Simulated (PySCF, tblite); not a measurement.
Compound: C4H10GeSSi.
Numbering: `[CH2:1]=[C:2]1[GeH2:3][CH2:4][Si@H:5]1[S:6][CH3:7]` (hydrogens: H8, H9 on C1; H10, H11 on Ge3; H12, H13 on C4; H14 on Si5; H15, H16, H17 on C7)

Structure used (GFN2-xTB), in Å, numbered top down from 1:
```
atom  x, y, z in Å
C1    -1.0229    2.1199    0.9714
C2    -0.8590    0.8341    0.7068
Ge3   -1.5242   -0.3993   -0.6916
C4    -0.6502   -1.8227    0.3989
Si5    0.1281   -0.5330    1.5931
S6     2.2460   -0.2805    1.3318
C7     2.2757    0.1999   -0.4240
H8    -1.6366    2.7618    0.3550
H9    -0.5505    2.5964    1.8196
H10   -3.0181   -0.4980   -0.8975
H11   -0.9142   -0.1823   -2.0581
H12   -1.3638   -2.4646    0.9091
H13    0.0500   -2.4717   -0.1203
H14   -0.0467   -0.7270    3.0248
H15    1.6987    1.1107   -0.5611
H16    3.3137    0.3726   -0.6876
H17    1.8673   -0.6043   -1.0309
```

Jobs on this species (17 atoms, 96 electrons) with PySCF (density fitting) and tblite. Hardware of each: one thread, Arm Neoverse N1 (aarch64), shared host. The host was shared with other jobs, so the times are rough.

```json
{"level and settings": "GFN2-xTB", "work": "Hessian by finite differences", "basis functions": "–", "SCF cycles": "–", "wall time": "–"}
{"level and settings": "GFN2-xTB", "work": "L-BFGS relaxation", "basis functions": "–", "SCF cycles": "–", "wall time": "–"}
{"level and settings": "PBE0/pcSseg-1", "work": "shieldings, ring-centre shieldings, charges and field gradients, density and orbital grids written", "basis functions": "207", "SCF cycles": "12", "wall time": "90 s"}
```

Problem. Fill in the missing figures.

Solution. 
